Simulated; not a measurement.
Reactions of AlH2IO, SMILES `[OH][AlH][I]`.

Computed with an electronic-structure code on PBE0-D4/def2-TZVP structures; ΔE is electronic, products minus reactants. CBS: MP2 limit from def2 TZ/QZ plus the TZ coupled-cluster correction, frozen cores. This one scheme is used for every species. Elements past krypton have def2 core potentials. For I outer-core shells are correlated without core-valence functions, which leaves a few kJ/mol of doubt a bond. Each species was taken in one conformer, which may not be the lowest.

| reaction | HF/CBS(def2) (eV) |
| --- | --- |
| `[OH][AlH][I]` + `C#C` → `C#[C][AlH][OH]` + HI | 1.00 |
| `[OH][AlH][I]` + `BO[SiH2]F` → `[AlH2][I]` + `BO[SiH](O)F` | 0.16 |
| `[OH][AlH][I]` + `FC[SiH](F)CCl` → `F[CH2][AlH][I]` + `O[SiH](F)CCl` | 0.32 |
| `[OH][AlH][I]` + H₂S → `[OH][AlH][SH]` + HI | 0.53 |
| `[OH][AlH][I]` + CH₃NH₂ → `C[NH][AlH][OH]` + HI | 0.80 |
| `[OH][AlH][I]` + `BO` → `B[O][AlH][OH]` + HI | 0.12 |

(1) Give the CCSD(T)/CBS values in the same order. (Best estimate.)

Largest T1 diagnostic: 0.014, for `BO`.

## Answers

(1) Computed: 0.99, 0.25, 0.36, 0.47, 0.73, 0.22 eV.

Wall-clock times of runs on species here (2 to 11 atoms): PBE0-D4/def2-TZVP relaxation (16 runs), 0.6 to 66 s each; PBE0-D4/def2-TZVP vibrational analysis (16 runs), 2.9 s to 2.6 min each. They ran on 2 to 4 threads of various Arm Neoverse and Intel Xeon processors (where recorded). Some hosts were shared, so the times are rough. The program was a development build.
